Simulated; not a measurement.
Computed with an electronic-structure code on PBE0-D4/def2-TZVP structures; ΔE is electronic, products minus reactants. CCSD(T)/CBS adds triple-zeta CCSD(T) − MP2 to the extrapolated MP2 energy (def2 sets, frozen cores). This one scheme is used for every species. DFT in def2-TZVPP. B3LYP here is the variant with VWN-RPA as its local correlation; programs differ in this. For Ti outer-core shells are correlated without core-valence functions, which leaves a few kJ/mol of doubt a bond. Scalar relativity is left out up to krypton. One conformer a species, not always the lowest.

Consider the formal hydrolysis of a Ti–O bond: `C[O][Ti]([OH])([F])[F]` + H₂O → `[OH][Ti]([OH])([F])[F]` + CH₃OH.

```tsv
level	ΔE (kJ/mol)
PBE0-D4	18.3
B2PLYP	20.3
PBE	16.7
B3LYP	16.7
SCS-MP2/def2-TZVPP	21.3
CCSD(T)/def2-TZVPP	22.1
SCS-MP2/def2-QZVPP	21.6
MP2/CBS(def2)	24.9
```

Task: What does CCSD(T)/CBS give? (An estimate is asked.)

Result: the program gave: +22.8 kJ/mol. The listed levels differ from it by -4.5, -2.5, -6.1, -6.1, -1.5, -0.7, -1.2, 2.1 kJ/mol.

Largest T1 diagnostic among the species: 0.023, so the coupled-cluster value is less sure than usual.

In def2-TZVPP, CCSD(T) changes the Hartree–Fock value by +8.9 kJ/mol (the triples alone add +2.9 kJ/mol) and MP2 changes it by +11.0 kJ/mol. The D4 term adds +3.6 kJ/mol with B3LYP and +2.2 kJ/mol with PBE0; it sums over pairs of atoms, weighted by their polarisabilities, and B3LYP, whose exchange is more repulsive, gets the larger term.

CCSD(T)/CBS has its own doubt, a few kJ/mol and more with outer-core shells, so smaller differences from it don't rank the levels.

Wall times of runs on species here (3 to 10 atoms): PBE0-D4/def2-TZVPP single point (4 runs), 0.2 to 3.6 s each on 2 threads, plus one NVIDIA H100 GPU for one of the runs; CCSD(T)/def2-QZVPP single point (2 runs), 1.4 to 87 s each on 2 threads. The processor was AMD EPYC 7R13 (where recorded). Some hosts and some GPUs were shared, and the program was a development build.
